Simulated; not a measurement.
No3+, 99 electrons, occupied as [Rn] 5f13. All-electron calculation, scalar-relativistic Kohn-Sham, PBE, spin-polarised, spherical densities, finite nucleus; open shells are filled with parallel spins first (spin-orbit coupling, left out, can overturn this in heavy ions); Fermi nuclear charge, rms radius 5.9 fm (estimated from 0.836 A^(1/3) + 0.57 fm). Program: a radial shooting solver on a logarithmic mesh with Libxc functionals.

X-ray form factor f0, the Fourier transform of the density (f0(0) = 99):

| sin(theta)/lambda (1/angstrom) | f0 (electrons) |
|---|---|
| 0.05 | 98.145 |
| 0.1 | 95.708 |
| 0.15 | 92.033 |
| 0.2 | 87.570 |
| 0.25 | 82.757 |
| 0.3 | 77.946 |
| 0.4 | 69.132 |
| 0.5 | 61.811 |
| 0.6 | 55.833 |
| 0.8 | 46.702 |
| 1 | 40.031 |
| 1.25 | 33.761 |
| 1.5 | 28.754 |
| 2 | 20.997 |

The run behind this took 0.46 s of wall time on one thread (processor not recorded).
